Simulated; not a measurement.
All-electron atom: Cm82+ in [He] 2s2 2p4 3s2 3p2 4s2 (not the ground configuration).

Calculated with a radial shooting solver on a logarithmic mesh with Libxc functionals: Dirac Kohn-Sham, LDA (Slater exchange, Perdew-Wang correlation), spin-unpolarised, spherical densities, finite nucleus; open shells fill j = l - 1/2 first; Fermi nuclear charge, rms radius 5.8153 fm.

Energy parts (hartree):
total: -20553.5335
kinetic: 28112.6870
electron-nucleus: -49807.3391
Hartree: 1329.7125
exchange-correlation: -188.5938

Orbitals (lengths in bohr, moments of r in powers of bohr):
| orbital | occ. | eigenvalue (hartree) | <1/r> |
|---|---|---|---|
| 1s1/2 | 2 | -5044.611 | 132.3 |
| 2s1/2 | 2 | -1202.094 | 34.42 |
| 2p1/2 | 2 | -1179.948 | 34.36 |
| 2p3/2 | 2 | -998.9633 | 24.41 |
| 3s1/2 | 2 | -484.5662 | 13.54 |
| 3p1/2 | 2 | -476.4365 | 13.48 |
| 3p3/2 | 0 | -426.1750 | 10.67 |
| 3d3/2 | 0 | -416.5851 | 10.56 |
| 3d5/2 | 0 | -405.4785 | 10.01 |
| 4s1/2 | 2 | -256.4681 | 6.976 |
| 4p1/2 | 0 | -252.9023 | 6.943 |
| 4p3/2 | 0 | -232.9248 | 5.836 |

The highest occupied level is 4s1/2 at -6978.9 eV. The configuration is held as typed, so some empty levels lie below it. The electron density at the nucleus is 8.767e+06 e/bohr^3. The density falls to 0.001 e/bohr^3 at r = 0.60 bohr.

Timing: the calculation behind this took 0.08 s of wall time on one thread (processor not recorded).
